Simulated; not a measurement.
Kr4+, configuration [Ar] 3d10 4s1 4p3 (not the ground configuration).

All-electron calculation, Dirac Kohn-Sham, XLYP, spin-unpolarised, spherical densities, point nucleus; open shells are shared between the two j in proportion to 2j + 1. Program: a radial shooting solver on a logarithmic mesh with Libxc functionals.

Energy parts (hartree):
| part | energy |
|---|---|
| total | -2786.05236 |
| kinetic | 2861.35818 |
| electron-nucleus | -6663.63069 |
| Hartree | 1111.86484 |
| exchange-correlation | -95.64469 |

Orbitals (lengths in bohr, moments of r in powers of bohr; r(max) is where P^2 peaks):
1s1/2: occ. 2; eigenvalue (hartree) -522.5122; r(max) 0.02707; small-component weight 1.71e-02
2s1/2: occ. 2; eigenvalue (hartree) -70.66593; r(max) 0.1543; small-component weight 3.39e-03
2p1/2: occ. 2; eigenvalue (hartree) -64.08086; r(max) 0.1211; small-component weight 3.39e-03
2p3/2: occ. 4; eigenvalue (hartree) -62.10006; r(max) 0.1244; small-component weight 3.31e-03
3s1/2: occ. 2; eigenvalue (hartree) -11.82018; r(max) 0.4668; small-component weight 8.32e-04
3p1/2: occ. 2; eigenvalue (hartree) -9.49386; r(max) 0.4570; small-component weight 7.81e-04
3p3/2: occ. 4; eigenvalue (hartree) -9.20150; r(max) 0.4657; small-component weight 7.58e-04
3d3/2: occ. 4; eigenvalue (hartree) -5.14257; r(max) 0.4086; small-component weight 6.42e-04
3d5/2: occ. 6; eigenvalue (hartree) -5.09417; r(max) 0.4113; small-component weight 6.35e-04
4s1/2: occ. 1; eigenvalue (hartree) -2.70566; r(max) 1.277; small-component weight 1.66e-04
4p1/2: occ. 1; eigenvalue (hartree) -2.12169; r(max) 1.394; small-component weight 1.37e-04
4p3/2: occ. 2; eigenvalue (hartree) -2.08466; r(max) 1.417; small-component weight 1.34e-04
4d3/2: occ. 0; eigenvalue (hartree) -1.24962; r(max) 1.816; small-component weight 8.25e-05
4d5/2: occ. 0; eigenvalue (hartree) -1.24553; r(max) 1.824; small-component weight 8.21e-05
5s1/2: occ. 0; eigenvalue (hartree) -1.08904; r(max) 2.969; small-component weight 5.34e-05

The highest occupied level is 4p3/2 at -56.726 eV. Summed over all electrons, <r^2> = 17.64 bohr^2, which gives a Langevin (diamagnetic) susceptibility term of -14 x 10^-6 cm^3/mol. The density falls to 0.001 e/bohr^3 at r = 3.12 bohr.

Time and hardware: the run behind this needed 0.12 s of wall time on one thread (processor not recorded).
